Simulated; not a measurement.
PBE against CCSD(T) for [CdCl]+. Each level is taken at its own relaxed geometries (where no basis is named, def2-TZVP with def2 ECPs; correlated levels with the program's default frozen cores; DFT functionals carry a dispersion term only where D3 is named).

The structure compared is the lowest at CCSD(T) among those that both levels reach and that pass the checks made (modes over 15 cm⁻¹, clear bonding, no singlet with degenerate open orbitals and, where defined, T1 under 0.022 for singlets or 0.03 for open shells and <S²> within 0.1 of the pure value). Its geometry at PBE:

```xyz
2

Cd    -0.6652    -0.6582    -0.6330
Cl     0.6652     0.6582     0.6330
```
Charge +1, spin multiplicity 1.

```tsv
quantity	PBE	r2SCAN	B3LYP (VWN5)	PBE0	CCSD(T)
triplet above singlet (kcal/mol)	38.2	-	33.3	36.3	…
mean Cl–Cd bond of the singlet (Å)	2.260	2.241	2.267	2.242	…
highest mode of the singlet (cm⁻¹)	368	388	371	391	…
```

**Question.** Estimate the withheld CCSD(T) values from the levels shown.

**Answer.** 
- triplet above singlet (kcal/mol), CCSD(T): 37.7
- mean Cl–Cd bond of the singlet (Å), CCSD(T): 2.245
- highest mode of the singlet (cm⁻¹), CCSD(T): 388

PBE − CCSD(T): triplet above singlet (kcal/mol) +0.5; mean Cl–Cd bond of the singlet (Å) +0.014; highest mode of the singlet (cm⁻¹) -20.

A dash: that level gave no like point that passes the checks.

Energy differences are electronic, without zero-point terms. Open shells are unrestricted. Singlets are unrestricted at PBE, B3LYP (VWN5), PBE0, CCSD(T), r2SCAN. CCSD(T) started from a stationary point reached with PBE0/def2-TZVP with def2 ECPs. The multiplicity alone is fixed; the levels may sit in different spatial states. 

CCSD(T) is a level with limits of its own, so these are differences from it and not errors. Differences are taken before rounding.
Like structures have the same bonds, angles within 12° and torsions within 30°; open shells and d-metal species must also agree within 0.045 Å and 12 % in the top mode, and such a diatomic may not be both longer by over 0.015 Å and stiffer by over 3 % at one level, to screen out the grossest mismatches of electronic state.
Spin–orbit coupling is left out, which matters for heavy atoms.
CCSD(T): Frozen orbitals beyond the core potentials: 5.
Bonds are judged by distance (1.2 times the sum of covalent radii, 1.32 for bridging hydrogen, 1.5 where pieces are held stiffly; atoms across a flat four-ring of two O, N, S or halogen bridges, and doubly bridged s-block atoms, are not joined).
